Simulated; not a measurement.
Results of a calculation; reference values are marked as such.
All-electron atom: the uranium ion U84+ in [He] 2s2 2p4. Level of theory: scalar-relativistic Kohn-Sham, exchange-only LDA, spin-polarised, spherical densities, point nucleus; open shells are filled with parallel spins first (spin-orbit coupling, left out, can overturn this in heavy ions) (a radial shooting solver on a logarithmic mesh with Libxc functionals). Some entries of the table are withheld. Estimate them.

orbital,occ.,eigenvalue (eV),<r> (bohr)
1s up,1,-125791.4,0.01362
1s down,1,-125743.3,0.01362
2s up,1,-30615.22,0.05611
2s down,1,-30542.98,0.05616
2p up,3,-27020.44,(1)
2p down,1,-26939.04,(2)
3s up,0,-12748.10,0.1343
3s down,0,-12726.12,0.1345
3p up,0,-11700.54,0.1345
3p down,0,-11677.17,0.1348

Answer. 
(1) 2p up <r> (bohr): 0.05189
(2) 2p down <r> (bohr): 0.05196

Cost: the calculation behind this took 0.14 s of wall time on one thread (processor not recorded).
